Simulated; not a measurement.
Total energies of closo-1,6-C2B4 (C₂H₆B₄) from the program at PBE0-D4/def2-TZVPD, gas phase (1 Eh = 27.2114 eV = 2625.5 kJ/mol). The reference geometry is relaxed at PBE-D4/def2-SVP.

```xyz
12

C    -0.0776    0.0048   -1.0862
B    -0.1140   -1.2101    0.0028
B    -1.2070    0.1140    0.0867
C     0.0775   -0.0048    1.0862
B     1.2070   -0.1141   -0.0867
B     0.1142    1.2101   -0.0028
H    -0.1556    0.0096   -2.1787
H    -0.2268   -2.4044    0.0055
H    -2.3983    0.2267    0.1722
H     0.1556   -0.0096    2.1787
H     2.3983   -0.2266   -0.1722
H     0.2266    2.4044   -0.0056
```

| state | geometry | energy (Eh) |
| --- | --- | --- |
| charge 0 singlet | reference | -179.07817 |
| charge -1 doublet | reference | -179.04839 |
| free C atom (triplet) | – | -37.80543 |
| free B atom (doublet) | – | -24.61833 |
| free H atom (doublet) | – | -0.50104 |

Problem. Work out the vertical electron affinity, to the doublet.

Solution. E(charge 0 singlet) − E(charge -1 doublet) = -179.07817 − (-179.04839) = -0.02978 Eh = -0.81 eV; negative, so the extra electron isn't bound.

Problem. What is the binding energy per atom against free atoms?

Solution. Atoms: 2 × (-37.80543) + 4 × (-24.61833) + 6 × (-0.50104) = -177.09042 Eh. Binding: -177.09042 − (-179.07817) = 1.98775 Eh = 54.09 eV, or 4.51 eV for each of 12 atoms (no zero-point energy, no counterpoise term).

At PBE0-D4/def2-TZVPD the highest occupied level of the charge -1 doublet lies above zero (up to 1.59 eV). By energy differences it is unbound by 0.81 eV (vertical, against the charge 0 singlet, at PBE0-D4/def2-TZVPD) and held by the finite basis.

Timing: of two timed runs behind this (PBE0-D4/def2-TZVPD single point; inputs of 12 atoms), the shorter needed 3 s of wall time and the longer 30 s, on 4 threads of Arm Neoverse V2. Launch command: `dft run in.yaml --threads 4 --pin off --events-out ev --progress --plain --max-ram 8704MiB`. The hosts were shared, so the times are rough. The program was a development build.
